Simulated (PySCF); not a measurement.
## Core binding energy against partial charge

Species: C₅H₁₂OSSi.
Bonds: C1–S2, S2–Si3, Si3–C4, C4–C5, C5–O6, O6–C7, C7–C8, Si3–C8. Hydrogens: H9, H10, H11 on C1; H12 on Si3; H13, H14 on C4; H15, H16 on C5; H17, H18 on C7; H19, H20 on C8.

Binding energies: delta-SCF UKS SCAN, pcX-2 on the ionised atom, pcseg-1 elsewhere, spin-free X2C in PySCF. Charges: PBE0/pcSseg-1 ground-state density, for the ionised atom.

```csv
atom,environment,C 1s (eV),Mulliken (e),IAO (e),Hirshfeld (e),ESP (e)
C4,sp3 carbon bound to silicon,290.03,-0.553,-0.566,-0.172,-0.179
C1,S-methyl carbon,291.29,-0.415,-0.491,-0.115,-0.431
C5,sp3 carbon bound to oxygen,291.95,+0.053,-0.042,+0.002,+0.255
```

Task: Give the correlation coefficient and slope of binding energy on charge for each scheme.

Result: Hirshfeld: r = 0.93, slope 10.2 eV per e; Mulliken: r = 0.88, slope 2.7 eV per e; IAO: r = 0.84, slope 2.9 eV per e; ESP: r = 0.47, slope 1.3 eV per e. Hirshfeld charges have the highest r, on only 3 points.

Task: The point-charge model writes a binding energy as kq + V + constant, with V the potential of the other atoms' charges at the site. What does it give with the IAO charges?

Result: V = Σ 14.40 eV Å × q/r over all other atoms: +6.78 eV at C4, +6.16 eV at C1, -1.53 eV at C5. Fitting binding energy − V to q gives k = 19.2 eV per e and leaves an rms residual of 0.19 eV, against 0.43 eV for the fit on q alone. The model has no term for differences in relaxation between sites.

Isolated species at its PBE0-D3(BJ)/def2-SVP geometry (one conformer only).

Run times: of two timed runs behind this (inputs of 20 atoms), the shorter took 66 s of wall time and the longer 4 min, on one thread of Arm Neoverse N1. Of these: PBE0/pcSseg-1 NMR shielding, 66 s. The hosts were shared with other jobs, which can slow a run.
